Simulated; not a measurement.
This geometry of CH$_{5}$BNO (9 atoms, charge 1, multiplicity 1) is a first-order saddle point.

Level of theory: RHF/def2-SVP.

```xyz
9
Properties=species:S:1:pos:R:3
B -0.561 0.510 -1.247
N 0.444 -0.027 -0.354
C 0.147 -0.694 0.790
O 0.169 -0.160 1.904
H -0.181 1.000 -2.257
H -1.699 0.437 -0.899
H 1.407 -0.094 -0.654
H -0.140 -1.745 0.804
H 0.414 0.772 1.913
```

**Question.** Which two structures does it join? (They come from a converged band through this point; their orientation in space is the band's.)

**Answer.** No bond is made or broken. The dihedral B1–N2–C3–O4 goes from 0 to 180°.

First end point:

```xyz
9
Properties=species:S:1:pos:R:3
B -0.083 1.014 -0.903
N 0.486 -0.255 -0.412
C 0.169 -0.905 0.676
O -0.697 -0.559 1.517
H 0.344 1.443 -1.919
H -0.935 1.534 -0.255
H 1.207 -0.694 -0.961
H 0.677 -1.835 0.911
H -1.167 0.257 1.346
```

Last end point:

```xyz
9
Properties=species:S:1:pos:R:3
B -0.397 1.312 -0.773
N 0.226 0.037 -0.348
C -0.107 -0.592 0.740
O 0.385 -1.676 1.153
H -0.007 1.787 -1.785
H -1.239 1.757 -0.064
H 0.945 -0.367 -0.929
H -0.877 -0.173 1.378
H 1.069 -2.087 0.628
```

**Question.** How far does it lie above each of them?

**Answer.** 108.3 kJ/mol above the first and 109.5 kJ/mol above the second. This is the barrier of this one path; another mechanism may lie lower. Limits of this set-up: the dipole of an ion depends on the origin.

The run took 83 s on 1 CPU thread of a shared host.
